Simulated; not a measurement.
Results of a calculation; reference values are marked as such.
The bismuth ion Bi4+, 79 electrons, occupied as [Xe] 4f14 5d10 6s1. Level of theory: scalar-relativistic Kohn-Sham, r2SCAN, spin-polarised, spherical densities, finite nucleus; open shells are filled with parallel spins first (spin-orbit coupling, left out, can overturn this in heavy ions); meta-GGA in the generalised Kohn-Sham scheme; Fermi nuclear charge, rms radius 5.5211 fm (a radial shooting solver on a logarithmic mesh with Libxc functionals).

Unscreened Slater integrals over Kohn-Sham orbitals (hartree). They are taken over the spin-up orbitals. Empty in this configuration: 6p.

integral      value
F0(6s,6s)   0.46315
F0(6s,5d)   0.54039
G2(6s,5d)   0.11478
F0(6s,5p)   0.56348
G1(6s,5p)  0.048689
F0(6s,4f)   0.60658
G3(6s,4f)  0.020113
F0(6s,6p)   0.42021
G1(6s,6p)   0.26862
F0(5d,5d)   0.74652
F2(5d,5d)   0.39307
F4(5d,5d)   0.26367
F0(5d,5p)   0.82717
F2(5d,5p)   0.42205
G1(5d,5p)   0.51724
G3(5d,5p)   0.32276
F0(5d,4f)   0.95729
F2(5d,4f)   0.23624
F4(5d,4f)   0.11144
G1(5d,4f)  0.070951
G3(5d,4f)  0.070659
G5(5d,4f)  0.057719
F0(5d,6p)   0.46968
F2(5d,6p)   0.16511
G1(5d,6p)  0.063605
G3(5d,6p)  0.056561
F0(5p,5p)   0.94732
F2(5p,5p)   0.51169
F0(5p,4f)    1.1692
F2(5p,4f)   0.36048
G2(5p,4f)   0.12461
G4(5p,4f)   0.10908
F0(5p,6p)   0.48535
F2(5p,6p)   0.13257
G0(5p,6p)  0.024710
G2(5p,6p)  0.033885
F0(4f,4f)    2.0670
F2(4f,4f)    1.0434
F4(4f,4f)   0.66833
F6(4f,4f)   0.48497
F0(4f,6p)   0.51625
F2(4f,6p)  0.063636
G2(4f,6p)  0.014980
G4(4f,6p)  0.014226
F0(6p,6p)   0.39009
F2(6p,6p)   0.21543

The run behind this took 0.29 s of wall time on one thread (processor not recorded).
